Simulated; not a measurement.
`S[SiH]1BO1` + `NC(O)S[SiH3]` → `[SiH3][SiH]1BO1` + `NC(O)SS`  (formal exchange of groups at the Si–S bond)

Gas-phase electronic energies from the program, PBE0-D4/def2-TZVP geometries. CBS: MP2 limit from def2 TZ/QZ plus the TZ coupled-cluster correction, frozen cores. Functionals use def2-TZVPP. One conformer a species, not always the lowest.

Task: Is it downhill or uphill in electronic energy at CCSD(T)/CBS, and by how much? (An estimate is asked.)

Result: the program gave: Uphill: ΔE = +142.4 kJ/mol.

Task: What do these levels give: PBE0-D4, ωB97X-V, PBE, PBE0, SCS-MP2/def2-TZVPP, CCSD/def2-TZVPP? (An estimate is asked.)

Result: Computed: PBE0-D4 130.9, ωB97X-V 139.2, PBE 120.8, PBE0 131.1, SCS-MP2/def2-TZVPP 151.4, CCSD/def2-TZVPP 146.0 kJ/mol.

Largest T1 diagnostic among the species: 0.017.

From PBE to PBE0 (25 % exact exchange), in def2-TZVPP and without D4, ΔE moves by +10.3 kJ/mol.

Wall-clock times of runs on species here: PBE0-D4/def2-TZVP vibrational analysis (3 runs), 91 s to 6.7 min each. They ran on 2 to 4 threads of Arm Neoverse V2 or Intel Xeon Platinum 8488C (where recorded). Some shared hosts; development build.
